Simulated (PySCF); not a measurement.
A calculated (B97-3, PySCF 2.14, cc-pVDZ-X2C, scalar relativity by spin-free X2C-1e) atom or ion has these occupied shells.

```csv
shell,electrons,orbital energy (eV),"rms radius, mean of both spins (bohr)"
1s α,1,-118653.4,0.0150
1s β,1,-118653.4,0.0150
2s α,1,-22318.5,0.0609
2s β,1,-22318.5,0.0609
2p α,3,-18645.2,0.0575
2p β,3,-18645.2,0.0575
3s α,1,-5677.5,0.155
3s β,1,-5677.0,0.155
3p α,3,-4651.4,0.160
3p β,3,-4650.8,0.160
3d α,5,-3703.6,0.147
3d β,5,-3703.1,0.147
4s α,1,-1465.4,0.334
4s β,1,-1465.0,0.334
4p α,3,-1126.5,0.360
4p β,3,-1126.1,0.360
4d α,5,-768.78,0.377
4d β,5,-768.39,0.377
4f α,7,-400.71,0.376
4f β,7,-400.03,0.376
5s α,1,-328.56,0.693
5s β,1,-326.80,0.693
5p α,3,-221.99,0.778
5p β,3,-219.67,0.778
5d α,5,-104.82,0.923
5d β,5,-101.43,0.923
6s α,1,-49.821,1.55
6s β,1,-46.674,1.55
6p α,3,-23.757,1.93
6p β,3,-21.151,1.93
7s α,1,-4.042,4.55
5f α,5,-2.857,1.72
6d α,1,-2.202,3.80
```

**Question.** Name the element and its charge.

**Answer.** Np (neptunium, neutral), in [Rn] 5f5 6d1 7s1, one real determinant (an excited configuration).
